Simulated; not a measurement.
Eight cases of atomisation energy with Al to Br (electronic energies, kJ/mol), geometries: B3LYP-D3(BJ)/def2-TZVP. Functionals by the program in def2-TZVPD; columns hold the difference against the high level (AFQMC by cisd_afqmc): A = CCSD(T)/CBS(cc-pV(Q+d)Z,cc-pV(5+d)Z) + [CCSDT(Q) - CCSD(T)]/cc-pV(D+d)Z + core + X2C; B = CCSD(T)/CBS(cc-pV(Q+d)Z,cc-pV(5+d)Z) + [CCSDT(Q) - CCSD(T)]/cc-pV(T+d)Z + core + X2C; C = CCSD(T)/CBS(cc-pV(T+d)Z,cc-pV(Q+d)Z) + [CCSDT(Q) - CCSD(T)]/cc-pV(D+d)Z + core + X2C; D = CCSD(T)/CBS(cc-pV(T+d)Z,cc-pV(Q+d)Z) + [CCSDT(Q) - CCSD(T)]/cc-pV(T+d)Z + core + X2C; E = CCSD(T)/CBS(cc-pVQZ,cc-pV5Z) + [CCSDT(Q) - CCSD(T)]/cc-pVTZ + [CCSDTQ - CCSDT(Q)]/cc-pVDZ; F = CCSD(T)/CBS(cc-pVTZ,cc-pVQZ) + [CCSDT(Q) - CCSD(T)]/cc-pVDZ; G = CCSD(T)/CBS(cc-pVTZ,cc-pVQZ) + [CCSDT(Q) - CCSD(T)]/cc-pVTZ + [CCSDTQ - CCSDT(Q)]/cc-pVDZ. The cases were drawn at random from those of this class that have a high level and all functionals, leaving out states under which another spin lies or may lie. Left out are anions, K, Ca, elements past Kr, ionisation of Li, Na and Mg, pi-pi* triplets of linear molecules and other triplets made from a closed-shell parent. Runs that doubt their state, and full CI more than 15 mEh from coupled cluster, are set aside; a case stays where another high level and all functionals remain. AFQMC serves as high level only in triple zeta or larger, with a steady walk, a bar under 0.8 kcal/mol and agreement with other high levels or trials where they ran; where none ran, an unstable determinant or (outside 3d species) a high T1 diagnostic also bars it, so strongly correlated cases are thinned. No case was kept or dropped by the size of a functional's miss. Each difference is the functional minus the high level; affinities count positive where energy is released, gaps as the second state minus the first. Open shells are spin-unrestricted; no spin-orbit coupling. Cores are frozen in correlated methods (noble-gas shells, and filled d and f shells in the p block). Rows without X2C or -DK are non-relativistic. CBS(X,Y): correlation extrapolated as X^-3, Hartree-Fock from the larger set (Q,5: extrapolated as (X+1)exp(-9√X)). A bracket is a step between two methods taken in the basis named. Functionals run without relativity, which enters their misses. Double hybrids freeze cores in their MP2 part. '+ core + X2C': CCSD(T) terms for core correlation (cc-pwCVTZ, 1s frozen past Ne) and scalar relativity (cc-pVTZ-DK). For partners of very few electrons the exact lower level stands in for a higher one. The UHF reference of C2H3Si ([C]#C[SiH3], doublet) is spin-contaminated (<S^2> up to 0.41 over the pure value in the sets run).

| case | level | value |
|---|---|---|
| SiNH3S (SMILES N[Si]S) | A | 1941.8 |
| GeH3Se (SMILES [GeH3][Se], doublet) | G | 1150.2 |
| GeNH3F (SMILES [NH2][GeH][F], doublet) | F | 1831.5 |
| BPH6 (SMILES B.P) | D | 2297.2 |
| H3BPO (SMILES OB[PH], doublet) | C | 2006.1 |
| GaNH4 (SMILES [NH2][GaH2]) | E | 1651.7 |
| C2H3Si (SMILES [C]#C[SiH3], doublet) | C | 2037.2 |
| SiNH5 (SMILES N[SiH3]) | B | 2165.8 |

Question: Predict the difference of PBE, CAM-B3LYP, B2PLYP for each case and sum up.

Answer: 
```tsv
case	PBE	CAM-B3LYP	B2PLYP
SiNH3S (SMILES N[Si]S)	21.1	-18.0	-41.7
GeH3Se (SMILES [GeH3][Se], doublet)	-13.8	-5.0	-29.3
GeNH3F (SMILES [NH2][GeH][F], doublet)	29.1	-1.2	-30.6
BPH6 (SMILES B.P)	-3.6	20.1	-27.4
H3BPO (SMILES OB[PH], doublet)	38.7	14.5	-21.6
GaNH4 (SMILES [NH2][GaH2])	-3.3	7.7	-29.2
C2H3Si (SMILES [C]#C[SiH3], doublet)	18.1	-21.2	-35.6
SiNH5 (SMILES N[SiH3])	-20.6	9.7	-31.6
```
PBE: mean +8.2, mean absolute 18.5, median absolute 19.4, largest +38.7; CAM-B3LYP: mean +0.8, mean absolute 12.2, median absolute 12.1, largest -21.2; B2PLYP: mean -30.9, mean absolute 30.9, median absolute 29.9, largest -41.7 kJ/mol. PBE lies above in 4 and below in 4 of the eight.
